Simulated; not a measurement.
Reactions of C2H6GeOSi, SMILES `[OH][GeH2][C]#C[SiH3]`.

Isolated molecules relaxed with PBE0-D4/def2-TZVP; ΔE leaves out vibrations. CCSD(T)/CBS adds triple-zeta CCSD(T) − MP2 to the extrapolated MP2 energy (def2 sets, frozen cores). This one scheme is used for every species. Functionals use def2-TZVPP. def2 core potentials past Kr. For Ge, Se, Te outer-core shells are correlated without core-valence functions, which leaves a few kJ/mol of doubt a bond. Scalar relativity is left out up to krypton. One conformer a species, not always the lowest. Close contacts that the SMILES don't draw, and that count in the energies: S···B 2.17 Å in `BC=S`.

```csv
reaction,CCSD/CBS(def2) (kcal/mol),PBE0-D4 (kcal/mol),ωB97M-V (kcal/mol),r2SCAN-D4 (kcal/mol),CCSD(T)/CBS(def2) (kcal/mol)
`[OH][GeH2][C]#C[SiH3]` + `NBO` → `NBO[SiH3]` + `C#[C][GeH2][OH]`,-12.3,-9.4,-11.6,-10.4,-11.6
`[OH][GeH2][C]#C[SiH3]` + `CO[SiH](C)O` → `C[SiH](O)[O][GeH2][OH]` + `CC#C[SiH3]`,-29.8,-30.6,-30.6,-31.5,-29.8
`[OH][GeH2][C]#C[SiH3]` + `C#C` → `C#[C][GeH2][OH]` + `C#C[SiH3]`,0.9,1.1,1.0,1.1,1.0
`[OH][GeH2][C]#C[SiH3]` + `[OH][Al]([SH])[SH]` → `[SiH3][O][Al]([SH])[SH]` + `C#[C][GeH2][OH]`,-17.6,-14.7,-16.7,-15.5,-16.7
`[OH][GeH2][C]#C[SiH3]` + `BC=S` → `[BH2][GeH2][OH]` + `[SiH3]C#CC=S`,14.5,14.5,16.6,15.0,15.5
`[OH][GeH2][C]#C[SiH3]` + `C#C[SiH](O)F` → `[OH][GeH2][C]#C[SiH](O)F` + `C#C[SiH3]`,0.2,0.1,0.1,0.2,0.2
`[OH][GeH2][C]#C[SiH3]` + `N[SiH](O)F` → `[OH][GeH2][NH][SiH](O)F` + `C#C[SiH3]`,-3.7,-3.2,-4.2,-3.5,-3.9
`[OH][GeH2][C]#C[SiH3]` + `C[SeH]` → `[OH][GeH2][SeH]` + `CC#C[SiH3]`,-18.6,-21.8,-19.6,-21.5,-18.3
`[OH][GeH2][C]#C[SiH3]` + `O=C[TeH]` → `O=C[Te][SiH3]` + `C#[C][GeH2][OH]`,-4.7,-5.3,-4.0,-4.2,-5.1
`[OH][GeH2][C]#C[SiH3]` + `[NH2][GeH2][F]` → `[OH][GeH2][GeH2][F]` + `NC#C[SiH3]`,19.4,11.5,16.2,13.4,19.7
```

Largest T1 diagnostic: 0.021, for `BC=S`.

Wall times of runs on species here (4 to 14 atoms): PBE0-D4/def2-TZVPP single point (25 runs), 0.4 to 13 s each on 2 to 4 threads, plus one NVIDIA H100 GPU for 4 of the runs; PBE0-D4/def2-TZVP vibrational analysis (18 runs), 6 s to 2.8 min each on 2 to 4 threads. They ran on various AMD EPYC, Arm Neoverse and Intel Xeon processors (where recorded). Some hosts and some GPUs were shared, so the times are rough. The program was a development build.
